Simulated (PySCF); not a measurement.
Computed IR spectrum (relative IR intensity) of a molecule C₂H₃BF₂O. Coordinates come from a PBE-D3(BJ)/def2-SVP optimisation. Other conformers were not sampled. Level of theory: PBE-D3(BJ)/def2-SVP (PySCF). Frequencies are harmonic and unscaled.

ν (cm⁻¹): 208 (vw), 535 (m), 556 (vw), 633 (w), 833 (w), 945 (w), 959 (m), 1123 (s), 1180 (w), 1346 (vs), 1414 (s), 1667 (vs), 3769 (m) (against the strongest line: vs over 80 %, s over 45 %, m over 15 %, w over 4 %, vw less)

### Question
Which structure fits?
A) C=COB(F)F
B) FB1OC[C@H]1F
C) OB(F)/C=C/F
D) C=C(F)B(O)F

### Answer
C, OB(F)/C=C/F
